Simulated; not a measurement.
The numbers below are computed, except where a source is named.
Kinetic energies: the exact non-interacting value of the Kohn-Sham orbitals and orbital-free approximations, in hartree. Species: Ba2+ [Xe]; Tc [Kr] 4d5 5s2; Ga3+ [Ar] 3d10; Po+ [Hg] 6p3. Code: a radial shooting solver on a logarithmic mesh with Libxc functionals. Model: non-relativistic Kohn-Sham, exchange-only LDA, spin-polarised, spherical densities, point nucleus. Every spin shell is full or empty, so the densities are truly spherical. Functionals are evaluated on that one density, not self-consistently.

functional,Ba2+,Tc,Ga3+,Po+
exact,7874.24,4198.37,1917.07,20662.2
Thomas-Fermi,7468.3,3966.0,1796.7,19725
von Weizsacker,3151.5,1833.1,935.64,7190.9
TF + vW,10620,5799.1,2732.4,26916
TF + vW/9,7818.5,4169.6,1900.7,20524
TF + vW/5,8098.6,4332.6,1983.9,21163
revAPBEK,7893.4,4212.1,1921.4,20701
Thakkar,7823.2,4176.7,1906.4,20500
Pearson,7801.7,4157.9,1892.7,20494
LKT,9316.7,5051.6,2359.2,23889
DePristo-Kress,7862.7,4195.4,1913.5,20622
Ernzerhof,7838.9,4182.4,1908.1,20566

Time and hardware: 4 timed runs behind this took 0.12 to 0.23 s of wall time each, on one thread (processor not recorded).
